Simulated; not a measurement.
Reactions of FGeH$_{3}$O, SMILES `[OH][GeH2][F]`.

Isolated molecules relaxed with PBE0-D4/def2-TZVP; ΔE leaves out vibrations. CCSD(T)/CBS adds triple-zeta CCSD(T) − MP2 to the extrapolated MP2 energy (def2 sets, frozen cores). This one scheme is used for every species. Functionals use def2-TZVPP. For Br, Ge outer-core shells are correlated without core-valence functions, which leaves a few kJ/mol of doubt a bond. Scalar relativity is left out up to krypton. One conformer a species, not always the lowest.

```json
{"reaction": "`[OH][GeH2][F]` + HBr → `[F][GeH2][Br]` + H₂O", "HF/CBS(def2) (kcal/mol)": "-9.6", "PBE-D4 (kcal/mol)": "-10.9", "ωB97X-V (kcal/mol)": "-9.4", "CCSD(T)/CBS(def2) (kcal/mol)": "-10.4"}
{"reaction": "`[OH][GeH2][F]` + HBr → `[OH][GeH2][Br]` + H–F", "HF/CBS(def2) (kcal/mol)": "-1.2", "PBE-D4 (kcal/mol)": "-4.5", "ωB97X-V (kcal/mol)": "-2.4", "CCSD(T)/CBS(def2) (kcal/mol)": "-4.6"}
{"reaction": "`[OH][GeH2][F]` + `BF` → `F[BH][GeH2][F]` + H₂O", "HF/CBS(def2) (kcal/mol)": "19.9", "PBE-D4 (kcal/mol)": "11.5", "ωB97X-V (kcal/mol)": "15.3", "CCSD(T)/CBS(def2) (kcal/mol)": "14.2"}
{"reaction": "`[OH][GeH2][F]` + CH₃SH → `C[S][GeH2][OH]` + H–F", "HF/CBS(def2) (kcal/mol)": "12.6", "PBE-D4 (kcal/mol)": "3.9", "ωB97X-V (kcal/mol)": "7.6", "CCSD(T)/CBS(def2) (kcal/mol)": "4.3"}
{"reaction": "`[OH][GeH2][F]` + CH₃NH₂ → `C[NH][GeH2][F]` + H₂O", "HF/CBS(def2) (kcal/mol)": "7.1", "PBE-D4 (kcal/mol)": "4.0", "ωB97X-V (kcal/mol)": "4.8", "CCSD(T)/CBS(def2) (kcal/mol)": "3.0"}
{"reaction": "`[OH][GeH2][F]` + H₂S → `[F][GeH2][SH]` + H₂O", "HF/CBS(def2) (kcal/mol)": "0.4", "PBE-D4 (kcal/mol)": "-4.3", "ωB97X-V (kcal/mol)": "-1.7", "CCSD(T)/CBS(def2) (kcal/mol)": "-3.1"}
{"reaction": "`[OH][GeH2][F]` + `SS` → `[OH][GeH2][S]S` + H–F", "HF/CBS(def2) (kcal/mol)": "11.7", "PBE-D4 (kcal/mol)": "2.4", "ωB97X-V (kcal/mol)": "6.4", "CCSD(T)/CBS(def2) (kcal/mol)": "3.0"}
```

Largest T1 diagnostic: 0.013, for `BF`.

Wall-clock times of runs on species here (2 to 10 atoms): PBE-D4/def2-TZVPP single point (16 runs), 0.2 to 3.9 s each on 2 to 4 threads; wB97X-V/def2-TZVPP single point (16 runs), 0.4 to 13 s each on 2 to 4 threads; CCSD(T)/def2-TZVPP single point (16 runs), 0.25 s to 4.3 min each on 2 to 4 threads, plus one NVIDIA H100 GPU for one of the runs; PBE0-D4/def2-TZVP vibrational analysis (15 runs), 0.8 s to 1.9 min each on 2 to 4 threads. They ran on various AMD EPYC, Arm Neoverse and Intel Xeon processors (where recorded). Some hosts and some GPUs were shared with other jobs. The program was a development build.
